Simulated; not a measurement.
The gradient vanishes at this geometry of BiBr2 (point group C2v).

```xyz
3

Bi     0.9459     0.4812     0.3198
Br    -0.7850     1.2343    -1.4552
Br    -0.1608    -1.7154     1.1354
```
Charge 0, spin multiplicity 2.

Problem. Minimum or saddle, according to r2SCAN/def2-TZVP with def2 ECPs, unrestricted as run?

Solution. Minimum. Modes (cm⁻¹): 69, 217, 227. No other multiplicity that converged ends lower. At this point <S²> = 0.75. Spin–orbit coupling is left out, which matters for heavy atoms.
